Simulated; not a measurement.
The numbers below are computed, except where a source is named.
Numerical settings for neutral flerovium, [Rn] 5f14 6d10 7s2 7p2. Level of theory: Dirac Kohn-Sham, PBE, spin-unpolarised, spherical densities, finite nucleus; open shells fill j = l - 1/2 first; Fermi nuclear charge, rms radius 6.1 fm (estimated from 0.836 A^(1/3) + 0.57 fm) (a radial shooting solver on a logarithmic mesh with Libxc functionals). The defaults (mesh step 0.008 in ln r, mesh end at 40 bohr or more with all orbitals vanishing there, Anderson mixing 0.5 over 9 steps, residual threshold near 1e-9 with the energy settled to 1e-9 hartree or 1e-11 of itself, here a cap of 82 iterations) give E = -49746.236 hartree and 7p1/2 at -4.920 eV in 15 iterations. Run on one thread of a shared host, so times are rough (Arm Neoverse N1): 0.3 s of CPU time, 0.3 s wall, 15 iterations on 2440 mesh points. Changes against that run (0 stands for a change within the tolerance of the run):

setting                     iterations  converged  E (mhartree)  e(7p1/2) (meV)  CPU (s)
mesh step in ln r 0.003             15        yes             0               0     0.74
mesh step in ln r 0.08               2         no      diverged               -     0.03
mesh step in ln r 0.2                4         no      diverged               -     0.01
mesh end (bohr) 400                 15        yes             0               0     0.29
mesh end (bohr) 5                   14        yes         +97.5       +2.22e+03     0.25
residual threshold 1e-05            10        yes             0          +0.081     0.23
residual threshold 0.01              9        yes             0           +1.37     0.22
mixing 2.5                          17        yes             0               0     0.34
linear mixing, mixing 0.8           82         no         +17.1            +434      1.7
linear mixing, mixing 0.05          82         no          +0.6           -62.3      1.2
mixing history 3                    17        yes             0               0     0.32
iteration cap 5                      5         no        +0.141           -79.6     0.12

Settings that end as converged yet miss the energy by more than 1 mhartree: mesh end (bohr) 5 (+0.0975 hartree). A mesh that ends early acts as a hard wall.
